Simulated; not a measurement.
Consider the redistribution: `O[Si](O)(O)Cl` + `C[SiH](F)[SiH2]Cl` → `O[Si](O)(Cl)[SiH2]Cl` + `C[SiH](O)F`.

Computed with an electronic-structure code on PBE0-D4/def2-TZVP structures; ΔE is electronic, products minus reactants. CCSD(T)/CBS is the MP2 limit (def2-TZVPP, def2-QZVPP) plus CCSD(T) − MP2 in def2-TZVPP, frozen cores. Each species was taken in one conformer, which may not be the lowest.

| species | CCSD(T)/CBS(def2) energy (Eh) |
| --- | --- |
| `O[Si](O)(O)Cl` | -976.41087 |
| `C[SiH](F)[SiH2]Cl` | -1179.51385 |
| `O[Si](O)(Cl)[SiH2]Cl` | -1650.68201 |
| `C[SiH](O)F` | -505.24344 |

(1) Work out ΔE.

Largest T1 diagnostic among the species: 0.011.

## Answers

(1) ΔE = (-1650.68201) + (-505.24344) − (-976.41087) − (-1179.51385) = -0.00073 Eh = -1.9 kJ/mol.

In def2-TZVPP, CCSD(T) changes the Hartree–Fock value by −3.7 kJ/mol (the triples alone add −1.0 kJ/mol) and MP2 changes it by −5.8 kJ/mol.

Wall-clock times of runs on species here: PBE0-D4/def2-TZVP vibrational analysis (3 runs), 70 s to 2.2 min each. They ran on 2 to 4 threads of AMD EPYC 7R13 or Intel Xeon at 2.8 GHz (where recorded). Some shared hosts; development build.
